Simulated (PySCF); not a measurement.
C5H5, SMILES C1C=CC[C]=1 (connectivity only; charge and spin as stated), charge +1, multiplicity 1. Atoms are numbered in the order given.

```xyz
10

C     -0.4297    -0.8572     0.4011
C      0.5673    -1.1427    -0.4162
C      1.0572     0.2388    -0.3699
C      0.0598     1.1078     0.0240
C     -1.2118     0.3825     0.3598
H      0.9977    -2.0488    -0.8454
H      2.1228     0.4898    -0.4101
H      0.2564     2.1135     0.4108
H     -1.9687     0.3214    -0.4411
H     -1.6650     0.7487     1.2930
```
Charge +1, spin multiplicity 1.

Geometry: PBE0-D3(BJ)/def2-SVP. The multiplicity is an assumed one; other spin states were not compared. The isomer is the one that the SMILES or the coordinates give; other isomers of the formula were not compared. The values are those of a single conformer.

All values below come from PBE/def2-TZVP (PySCF).

Atomic charges (e):

| atom | Löwdin | Mulliken | IAO | meta-Löwdin |
|---|---|---|---|---|
| C1 | 0.19 | 0.13 | 0.24 | 0.23 |
| C2 | 0.01 | 0.00 | -0.09 | -0.05 |
| C3 | -0.01 | -0.04 | -0.04 | -0.01 |
| C4 | 0.00 | -0.06 | -0.02 | 0.01 |
| C5 | -0.14 | -0.10 | -0.28 | -0.20 |
| H6 | 0.19 | 0.24 | 0.25 | 0.22 |
| H7 | 0.18 | 0.21 | 0.23 | 0.19 |
| H8 | 0.18 | 0.21 | 0.22 | 0.19 |
| H9 | 0.21 | 0.22 | 0.25 | 0.22 |
| H10 | 0.19 | 0.21 | 0.24 | 0.20 |

### Question
Give the Mayer and Wiberg (Löwdin basis) orders of the bonds. (The exact figures need the calculation; the answer reports its results.)

### Answer

| bond | Mayer | Wiberg |
|---|---|---|
| C1–C2 | 1.76 | 1.93 |
| C2–C3 | 1.04 | 1.24 |
| C3–C4 | 1.55 | 1.69 |
| C1–C5 | 1.05 | 1.28 |
| C4–C5 | 1.02 | 1.19 |
| C2–H6 | 0.90 | 0.83 |
| C3–H7 | 0.91 | 0.82 |
| C4–H8 | 0.91 | 0.82 |
| C5–H9 | 0.87 | 0.78 |
| C5–H10 | 0.90 | 0.81 |
